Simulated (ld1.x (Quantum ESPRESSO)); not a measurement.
Building the RRKJ potential for V (Z = 23) (PBEsol, scalar-relativistic).

```
Element                 : V
Generator               : ld1.x (Quantum ESPRESSO) 7.5
Type                    : norm-conserving RRKJ (Kleinman–Bylander form)
Functional              : PBEsol
Relativity              : scalar-relativistic
Frozen core             : [Ne]
Valence charge          : 13
Reference configuration : 3s2 3p6 3d3 4s1 4p0 (charge +1)
Partial waves           : 3p (bound): rc 1.30 bohr; 3d (bound): rc 2.10 bohr; 3s (bound): rc 1.15 bohr
Local potential         : the s channel
Core correction         : none
rho0                    : 0.01
```

Occupied shells without a wave of their own: 4s. They enter only through the test configuration that unscreens the potential.

All-electron outer shells of the reference configuration (PBEsol, scalar-relativistic, ld1.x):

```
shell  level (eV)  outermost node (bohr)  outermost maximum (bohr)
   2p     -510.33                      –                      0.21
   3s      -77.64                   0.38                      0.82
   3p      -51.56                   0.35                      0.84
   3d      -12.65                      –                      0.90
   4s      -10.90                   1.17                      2.59
   4p       -6.81                   1.29                      3.16
```

Task: Estimate the cutoffs (Ry, on a coarse ladder) from which the occupation-weighted sum of valence levels, in a spherical-Bessel basis at the reference potential, stays within 10 and 1 mRy of its value at 400 Ry.

Result: 100 Ry and 160 Ry.

Task: What does a ghost test show?

Result: No extra level below or beside the all-electron valence levels (p, d, s, f tested).

Task: Which valence shell sets the plane-wave cutoff?

Result: 3s: its level needs 120 Ry to come within 1 mRy, against 70 Ry for 3p.

Task: Tests: 3s2 3p6 3d3 4s2 4p0; 3s2 3p6 3d3 4s0 4p0; 3s2 3p6 3d2 4s0 4p0; 3s2 3p6 3d1 4s0 4p0; 3s2 3p6 3d3 4s1.5 4p0; 3s2 3p6 3d2 4s2 4p1; 3s2 3p6 3d4 4s1 4p0. Which has the largest error in its energy relative to the reference configuration, and how large is it?

Result: 3s2 3p6 3d1 4s0 4p0, with +741 meV (all-electron minus pseudo) on +88.88 eV.

Cost: the run behind this took 1.9 s (wall time) on one thread (processor not recorded).
